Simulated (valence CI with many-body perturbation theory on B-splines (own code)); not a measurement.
# Rf90+: fill in the table

Computed by relativistic CI+MBPT: four valence electrons over a frozen Dirac-Fock core [Ne], radial functions for each j: 11 s, 11 p, 9 d, 7 f, 5 g, 2 h, 1 i, with the one-electron correlation potential Σ1 (screened to all orders), the two-electron term Σ2, the three-electron term Σ3, Breit, model QED; selected single and double excitations, second order for the rest (own B-spline code, finite nucleus).

No measured spectrum was set against this ion. As an estimate, large intervals hold to a few tenths of a per cent, small ones and those within an open d or f shell to about a per cent.

```
                     Level  E (× 10³ cm⁻¹)
        (3s^2 3p1/2^2) J=0            0.00
    (3s^2 3p1/2 3p3/2) J=1           15862
    (3s^2 3p1/2 3p3/2) J=2           15962
    (3s 3p1/2^2 3p3/2) J=2           18300
    (3s 3p1/2^2 3p3/2) J=1           18559
    (3s^2 3p1/2 3d3/2) J=2               ?
    (3s^2 3p1/2 3d3/2) J=1               ?
    (3s 3p1/2^2 3d3/2) J=1           21102
    (3s 3p1/2^2 3d3/2) J=2           21202
    (3s^2 3p1/2 3d5/2) J=2               ?
    (3s^2 3p1/2 3d5/2) J=3           22024
    (3s 3p1/2^2 3d5/2) J=3           24437
    (3s 3p1/2^2 3d5/2) J=2           24625
        (3s^2 3p3/2^2) J=2           31940
        (3s^2 3p3/2^2) J=0               ?
(3s 3p1/2 3p3/2^2) J=2 [a]               ?
    (3s 3p1/2 3p3/2^2) J=3           34255
    (3s 3p1/2 3p3/2^2) J=0           34340
(3s 3p1/2 3p3/2^2) J=2 [b]           34488
(3s 3p1/2 3p3/2^2) J=1 [a]               ?
```

Levels are named by their leading jj configuration (3d3/2^4 stands for four electrons in 3d with j = 3/2), which in mixed levels can hold well under half, so a name can repeat and another be missing. Letters in brackets count levels of one name in rising energy.

(1) The levels stand in rising order. What does the calculation give for the missing energies?

## Answers

(1) (3s^2 3p1/2 3d3/2) J=2 18599; (3s^2 3p1/2 3d3/2) J=1 19279; (3s^2 3p1/2 3d5/2) J=2 21990; (3s^2 3p3/2^2) J=0 32193; (3s 3p1/2 3p3/2^2) J=2 [a] 34004; (3s 3p1/2 3p3/2^2) J=1 [a] 34533.

Run time: the run behind this took 3 min of wall time on one thread of Arm Neoverse V2. The host was shared, so the time is rough.
